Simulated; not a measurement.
```yaml
crystal:
  periodic: [false, false, false]
  atoms:
    - {symbol: C, position_ang: [-0.927351, -0.089557, 0.600668]}
    - {symbol: Ta, position_ang: [0.838873, -0.028225, -0.584640]}
    - {symbol: F, position_ang: [1.981247, -1.337163, 0.089328]}
    - {symbol: F, position_ang: [0.301358, -0.235300, -2.356863]}
    - {symbol: S, position_ang: [1.630185, 1.942525, -0.240358]}
    - {symbol: H, position_ang: [-1.406832, -1.069983, 0.488588]}
    - {symbol: H, position_ang: [-0.693620, 0.072768, 1.656845]}
    - {symbol: H, position_ang: [-1.631761, 0.687734, 0.290632]}
basis:
  gaussian: {orbitals: def2-SVPD, fitting: {mean_field: cc-pVTZ-jkfit}, point_charges: [{charge: 1.00, position_ang: [4.887, -0.899, -0.842]}]}
magnetization: {spin_polarized: true, initial_magnetization: 1}
hamiltonian: {xc: {name: B97}}
```

```sh
$ dft run in.yaml --threads 4 --pin off --events-out ev --progress --plain --max-ram 10444MiB
```

It prints (some lines left out):

```
Error: a molecule whose nuclei and cores have a total charge of 56 cannot have a net charge of 0 together with 1 unpaired electrons
```

Task: Something in this input is off. What?

Result: The number of unpaired electrons doesn't fit the electron count. The input was rejected before any iteration.
